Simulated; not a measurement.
Values are calculated unless marked as measured or tabulated.
All-electron atom: Lv XI in [Xe] 4f14 5d10 5f14 6s1 6p6 6d7 (not the ground configuration).

Code: a radial shooting solver on a logarithmic mesh with Libxc functionals. Model: scalar-relativistic Kohn-Sham, LDA (Slater exchange, Perdew-Wang correlation), spin-polarised, spherical densities, finite nucleus; open shells are filled with parallel spins first (spin-orbit coupling, left out, can overturn this in heavy ions); Fermi nuclear charge, rms radius 6.12 fm (estimated from 0.836 A^(1/3) + 0.57 fm).

Energy parts (eV):
| part | energy |
|---|---|
| total | -1403782.23 |
| kinetic | 1921184.76 |
| electron-nucleus | -3782227.97 |
| Hartree | 476333.32 |
| exchange-correlation | -19072.34 |

Orbitals (lengths in bohr, moments of r in powers of bohr; r(90%) holds 90 % of the orbital's charge):
orbital,occ.,eigenvalue (eV),r(90%),<1/r>
1s up,1,-211996.2,0.0176,206.1
1s down,1,-211995.9,0.0176,206.1
2s up,1,-44083.56,0.0611,48.62
2s down,1,-44083.21,0.0611,48.62
2p up,3,-32262.83,0.0654,32.96
2p down,3,-32262.50,0.0654,32.96
3s up,1,-12037.74,0.149,17.12
3s down,1,-12037.49,0.149,17.12
3p up,3,-8901.017,0.168,12.92
3p down,3,-8900.780,0.168,12.92
3d up,5,-7137.613,0.160,11.54
3d down,5,-7137.326,0.160,11.54
4s up,1,-3615.796,0.308,7.454
4s down,1,-3615.443,0.308,7.453
4p up,3,-2602.435,0.352,5.901
4p down,3,-2602.075,0.352,5.901
4d up,5,-1933.133,0.372,5.254
4d down,5,-1932.735,0.372,5.255
4f up,7,-1330.439,0.363,4.882
4f down,7,-1330.062,0.363,4.882
5s up,1,-1088.944,0.592,3.553
5s down,1,-1088.280,0.592,3.553
5p up,3,-746.8518,0.695,2.850
5p down,3,-746.1252,0.695,2.851
5d up,5,-498.8416,0.792,2.443
5d down,5,-497.9412,0.791,2.445
6s up,1,-337.2161,1.16,1.673
6s down,0,-334.9974,1.16,1.678
5f up,7,-274.0997,0.942,2.038
5f down,7,-272.8546,0.938,2.043
6p up,3,-236.3675,1.42,1.315
6p down,3,-233.6073,1.42,1.318
6d up,5,-160.6164,1.75,1.050
6d down,2,-157.8360,1.76,1.047

The highest occupied level is 6d down at -157.84 eV. The configuration is held as typed, so some empty levels lie below it. Spin moment in Bohr magnetons: 4. Summed over all electrons, <r^2> = 33.87 bohr^2, which gives a Langevin (diamagnetic) susceptibility term of -26.8 x 10^-6 cm^3/mol. The spin density at the nucleus is 25401 e/bohr^3 (1s 76, 2s -2, 3s 15, 4s 8, 5s -9, 6s 25313).

Timing: the calculation behind this took 0.36 s on one thread (processor not recorded).
